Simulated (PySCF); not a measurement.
PySCF was given this input:
```python
from pyscf import gto, scf

mol = gto.M(
    atom='''
C     0.58743936    0.37937218    1.48279252
C     0.24494271   -0.33022421    0.30011842
C    -0.80105123   -1.41535076    0.45284245
C     1.41092554   -0.75110211   -0.57326414
S    -0.64174228    1.10319047   -0.80711740
H    -0.12440477    0.49367211    2.27999453
H     1.47810212    0.97792090    1.52002766
H    -0.35156060   -2.27653823    0.94591929
H    -1.17349404   -1.72970817   -0.51913272
H    -1.63885989   -1.07321425    1.05655524
H     1.05683430   -1.10915794   -1.53692940
H     1.95956425   -1.55286840   -0.08168852
H     2.08692557    0.08392280   -0.73928868
H    -1.67876878    1.23875316    0.01348557
''',
    basis='pcseg-1',
    spin=1,
    verbose=3,
)

mf = scf.UHF(mol)
mf.kernel()
```

What does this run give for the <S^2>, Mulliken (on the basis functions themselves) charges in atom order, nuclear repulsion energy, total energy, HOMO energy, dipole moment?


The <S^2> comes out as 0.794 and the Mulliken (on the basis functions themselves) charges in atom order comes out as C1 -0.02, C2 -0.69, C3 -0.07, C4 -0.09, S5 -0.13, H6 0.12, H7 0.12, H8 0.10, H9 0.12, H10 0.10, H11 0.12, H12 0.11, H13 0.12, H14 0.10. The nuclear repulsion energy comes out as 232.6424 Eh, the total energy comes out as -554.1167 Eh and the HOMO energy comes out as -8.86 eV. The dipole moment is 2.18 D.

These values belong to the state on which the SCF converged, which isn't shown to be the lowest.
